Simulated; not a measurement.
The numbers below are computed, except where a source is named.
These are the eigenvalues of the occupied orbitals of an atom or ion with whole-number occupations (hartree). Level of theory: Dirac Kohn-Sham, PW91, spin-unpolarised, spherical densities, finite nucleus; Fermi nuclear charge, rms radius of each element as measured or else 0.836 A^(1/3) + 0.57 fm (a radial shooting solver on a logarithmic mesh with Libxc functionals).

orbital  eigenvalue
1s1/2     -4840.665
2s1/2     -923.1205
2p1/2     -893.0438
2p3/2     -709.3997
3s1/2     -237.2750
3p1/2     -223.2689
3p3/2     -180.3705
3d3/2     -158.1303
3d5/2     -149.6999
4s1/2     -62.61763
4p1/2     -56.14453
4p3/2     -44.66330
4d3/2     -34.36502
4d5/2     -32.29403
4f5/2     -18.72898
4f7/2     -18.16557
5s1/2     -14.56465
5p1/2     -11.94055
5p3/2      -9.05361
5d3/2      -5.19866
5d5/2      -4.76939
6s1/2      -2.49813
6p1/2      -1.73096
6p3/2      -1.28437
5f5/2      -0.66534
5f7/2      -0.61171

Which element is it, and in what charge state? The configuration may be excited. Open shells, if any, fill j = l - 1/2 first.

Answer. Z = 97, berkelium, charge +2: Bk2+ in [Rn] 5f9. The list shows which subshells hold electrons but not how many an open one holds; the 1s level, -4840.7 hartree, gives Z - s = 98.4 by -(Z - s)^2/2, which with screening and relativity narrows Z to a few neighbours, and the depths of the outer levels then fix element, charge and occupations together.

Timing: the run behind this needed 0.21 s of wall time on one thread of Arm Neoverse V2. The host was shared with other jobs.
